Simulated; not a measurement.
Nd XXVI, 35 electrons, occupied as [Ar] 3d10 4s2 4p5 (the NIST ground configuration).

All-electron calculation, Dirac Kohn-Sham, LDA (Slater exchange, Perdew-Wang correlation), spin-unpolarised, spherical densities, point nucleus; open shells fill j = l - 1/2 first. Program: a radial shooting solver on a logarithmic mesh with Libxc functionals.

Energy parts (eV):
| part | energy |
|---|---|
| total | -253962.43 |
| kinetic | 274502.01 |
| electron-nucleus | -592152.59 |
| Hartree | 68774.51 |
| exchange-correlation | -5086.35 |

Orbitals (lengths in bohr, moments of r in powers of bohr; <r^-3> diverges for s and p1/2; r(90%) holds 90 % of the orbital's charge):
[
 {"orbital": "1s1/2", "occ.": "2", "eigenvalue (eV)": "-44119.98", "r(90%)": "0.0427", "<r^-3>": "-", "<r^4>": "1.530e-06", "small-component weight": "4.95e-02"},
 {"orbital": "2s1/2", "occ.": "2", "eigenvalue (eV)": "-7800.521", "r(90%)": "0.156", "<r^-3>": "-", "<r^4>": "0.0002473", "small-component weight": "1.08e-02"},
 {"orbital": "2p1/2", "occ.": "2", "eigenvalue (eV)": "-7427.469", "r(90%)": "0.138", "<r^-3>": "-", "<r^4>": "0.0001545", "small-component weight": "1.09e-02"},
 {"orbital": "2p3/2", "occ.": "4", "eigenvalue (eV)": "-6907.260", "r(90%)": "0.147", "<r^-3>": "7957", "<r^4>": "0.0001956", "small-component weight": "1.02e-02"},
 {"orbital": "3s1/2", "occ.": "2", "eigenvalue (eV)": "-2278.570", "r(90%)": "0.387", "<r^-3>": "-", "<r^4>": "0.009514", "small-component weight": "3.42e-03"},
 {"orbital": "3p1/2", "occ.": "2", "eigenvalue (eV)": "-2120.271", "r(90%)": "0.379", "<r^-3>": "-", "<r^4>": "0.008690", "small-component weight": "3.37e-03"},
 {"orbital": "3p3/2", "occ.": "4", "eigenvalue (eV)": "-2013.908", "r(90%)": "0.396", "<r^-3>": "1675", "<r^4>": "0.01032", "small-component weight": "3.18e-03"},
 {"orbital": "3d3/2", "occ.": "4", "eigenvalue (eV)": "-1740.603", "r(90%)": "0.367", "<r^-3>": "279.3", "<r^4>": "0.007493", "small-component weight": "3.06e-03"},
 {"orbital": "3d5/2", "occ.": "6", "eigenvalue (eV)": "-1717.302", "r(90%)": "0.372", "<r^-3>": "252.3", "<r^4>": "0.007900", "small-component weight": "3.01e-03"},
 {"orbital": "4s1/2", "occ.": "2", "eigenvalue (eV)": "-974.2084", "r(90%)": "0.785", "<r^-3>": "-", "<r^4>": "0.1654", "small-component weight": "1.32e-03"},
 {"orbital": "4p1/2", "occ.": "2", "eigenvalue (eV)": "-910.6923", "r(90%)": "0.796", "<r^-3>": "-", "<r^4>": "0.1739", "small-component weight": "1.27e-03"},
 {"orbital": "4p3/2", "occ.": "3", "eigenvalue (eV)": "-880.4955", "r(90%)": "0.822", "<r^-3>": "482.9", "<r^4>": "0.1973", "small-component weight": "1.22e-03"}
]

The highest occupied level is 4p3/2 at -880.50 eV. The density falls to 0.001 e/bohr^3 at r = 1.37 bohr. For comparison, the ionisation energy in NIST's Atomic Spectra Database is 896 eV (theoretical). In exact Kohn-Sham theory the highest level is minus the ionisation energy, but local and semilocal functionals leave it too shallow, through self-interaction and a potential that decays too fast; potentials with the right tail come closer.

Beside tabulated values, note that spin-unpolarised runs miss the spin-polarisation part of the exchange energy of open shells.

Cost: the run behind this took 0.09 s on one thread (processor not recorded).
